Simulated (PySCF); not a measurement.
Job file and geometry (Å, from GFN2-xTB) of an NMR shielding run on SMILES [CH2]([Si@@H](CC#N)[SiH3])[GeH3], C₃H₁₁GeNSi₂, GIAO PBE0/pcSseg-1 NMR shielding, non-relativistic, gas phase (PySCF); density fitting, a coarse starting grid and PySCF grid level 2 are the driver's defaults:

```
$ OMP_NUM_THREADS=1 python probes_run.py task.json out

{"job": {"kind": "nmr", "xc": "PBE0", "basis": "pcSseg-1"}, "charge": 0, "multiplicity": 1}
N     -3.344138    -1.552523     0.958786
C     -2.230751    -1.501341     0.695644
C     -0.859167    -1.397115     0.328569
Si    -0.652071    -0.112631    -1.098563
Si    -1.309420     1.997129    -0.385964
C      1.185734    -0.232435    -1.603901
Ge     2.471753    -0.006861    -0.134024
H     -0.282868    -1.079606     1.200510
H     -0.497778    -2.380333     0.022315
H     -1.419888    -0.671747    -2.231950
H     -1.390667     2.924453    -1.517574
H     -2.614753     1.955305     0.268956
H     -0.353508     2.576650     0.565409
H      1.383714    -1.191112    -2.084387
H      1.385651     0.533352    -2.352654
H      2.390030    -1.129697     0.853252
H      2.249962     1.265130     0.621372
H      3.879405     0.009700    -0.646973
```

Q: What does the program print?

A: 
```
coarse grid: 68096 points
cycle   1  E = -2830.5804618624  dE = -2.441e-01  |g| = 9.631e-01  |ddm| = 3.928e+00
cycle   2  E = -2830.4335693574  dE =  1.469e-01  |g| = 1.226e+00  |ddm| = 1.401e+00
cycle   3  E = -2830.6454825763  dE = -2.119e-01  |g| = 3.988e-01  |ddm| = 1.080e+00
cycle   4  E = -2830.6780734991  dE = -3.259e-02  |g| = 8.031e-02  |ddm| = 2.894e-01
cycle   5  E = -2830.6791092837  dE = -1.036e-03  |g| = 1.773e-02  |ddm| = 7.454e-02
cycle   6  E = -2830.6791964729  dE = -8.719e-05  |g| = 4.305e-03  |ddm| = 2.271e-02
cycle   7  E = -2830.6792002940  dE = -3.821e-06  |g| = 1.148e-03  |ddm| = 4.554e-03
final grid: 140600 points
cycle   8  E = -2830.6791196653  dE = -6.088e-09  |g| = 1.391e-03  |ddm| = 3.363e-03
cycle   9  E = -2830.6791190538  dE =  6.115e-07  |g| = 2.213e-03  |ddm| = 2.842e-03
cycle  10  E = -2830.6791200154  dE = -9.615e-07  |g| = 5.474e-04  |ddm| = 1.821e-03
cycle  11  E = -2830.6791200786  dE = -6.322e-08  |g| = 5.484e-05  |ddm| = 3.741e-04
cycle  12  E = -2830.6791200793  dE = -7.221e-10  |g| = 1.078e-05  |ddm| = 6.773e-05
converged SCF energy = -2830.6791200793

GIAO shielding tensors (ppm)
atom      isotropic    diamagn.    paramagn.     s11        s22        s33       span
  0 N      -29.137     340.294    -369.431   -205.443   -182.387    300.419    505.863
  1 C       64.546     259.392    -194.846    -53.179    -46.845    293.663    346.842
  2 C      186.553     256.876     -70.323    174.398    182.339    202.921     28.522
  3 Si     382.347     881.266    -498.919    355.281    384.306    407.454     52.173
  4 Si     471.268     881.257    -409.989    464.710    470.539    478.554     13.844
  5 C      196.884     257.014     -60.130    190.040    197.888    202.725     12.685
  6 Ge    1575.885    2756.777   -1180.891   1515.717   1523.045   1688.894    173.176
  7 H       30.073      33.234      -3.162     24.345     30.581     35.293     10.948
  8 H       30.031      29.937       0.094     24.037     30.020     36.035     11.998
  9 H       26.814      29.825      -3.010     23.423     24.826     32.194      8.771
 10 H       28.320      29.183      -0.864     24.769     25.702     34.487      9.718
 11 H       27.948      29.735      -1.787     23.804     26.379     33.661      9.858
 12 H       28.097      29.958      -1.861     23.977     27.580     32.735      8.757
 13 H       31.401      31.171       0.230     25.472     28.750     39.982     14.510
 14 H       31.755      31.234       0.520     25.959     28.939     40.366     14.407
 15 H       28.343      30.392      -2.049     20.962     24.909     39.159     18.197
 16 H       28.129      30.370      -2.241     20.674     24.613     39.100     18.425
 17 H       28.029      28.919      -0.890     20.989     22.154     40.944     19.955
```

Relativistic effects, spin–orbit coupling among them, are left out; they matter for Ge and for the light atoms bonded to it.

Size and cost of the density-fitted run: 212 basis functions, 98 s wall time on 1 thread of an Arm Neoverse N1, shared host; peak memory 0.96 GiB.
